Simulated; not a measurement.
Input:
A basis named .json is the Basis Set Exchange file of that set.

Input:
```yaml
crystal:
  periodic: [false, false, false]
  atoms:
    - {symbol: In, position_ang: [1.27230024, 0.09623716, -0.01291299]}
    - {symbol: I, position_ang: [-0.74208703, 1.79321673, -1.46642343]}
    - {symbol: I, position_ang: [-0.43419054, -1.88219071, 1.47836185]}
basis:
  gaussian:
    orbitals: def2-QZVPP.json
    fitting: {mean_field: def2-universal-jkfit, correlation: def2-QZVPP-RIFIT.json}
total_charge: -1
magnetization: {spin_polarized: false}
correlation: {method: mp2, electrons: outside_noble_gas}
```

Which total energy does the run end on?

-783.12634 Eh (RI-MP2/def2-QZVPP). The basis has 246 functions.
